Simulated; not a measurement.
The same group exchange along the group B, Ga, In.

Calculated with an electronic-structure code (gas phase, PBE0-D4/def2-TZVP geometries, no zero-point term in ΔE). CCSD(T)/CBS is the MP2 limit (def2-TZVPP, def2-QZVPP) plus CCSD(T) − MP2 in def2-TZVPP, frozen cores. This one scheme is used for every species. Elements past krypton have def2 core potentials. For Ga, In outer-core shells are correlated without core-valence functions, which leaves a few kJ/mol of doubt a bond. Scalar relativity is left out up to krypton. Each species was taken in one conformer, which may not be the lowest.

```tsv
reaction	CCSD(T)/CBS(def2) (kJ/mol)
`COB(N)N` + CH₄ → `COB(C)N` + NH₃	78
`C[O][Ga]([NH2])[NH2]` + CH₄ → `C[O][Ga]([CH3])[NH2]` + NH₃	37
`C[O][In]([NH2])[NH2]` + CH₄ → `C[O][In]([CH3])[NH2]` + NH₃	?
```

Problem. Fill in the missing values. (An estimate is asked.)

Solution. The calculation gave: `C[O][In]([NH2])[NH2]` + CH₄ → `C[O][In]([CH3])[NH2]` + NH₃: +18.6 kJ/mol.

Largest T1 diagnostic: 0.015, for `C[O][In]([NH2])[NH2]`.

Wall times of runs on species here: PBE0-D4/def2-TZVP vibrational analysis (7 runs), 1.7 s to 8.5 min each. They ran on 2 to 4 threads of various AMD EPYC, Arm Neoverse and Intel Xeon processors (where recorded), plus one NVIDIA H100 GPU for 2 of the runs. Some shared hosts and GPUs; development build.
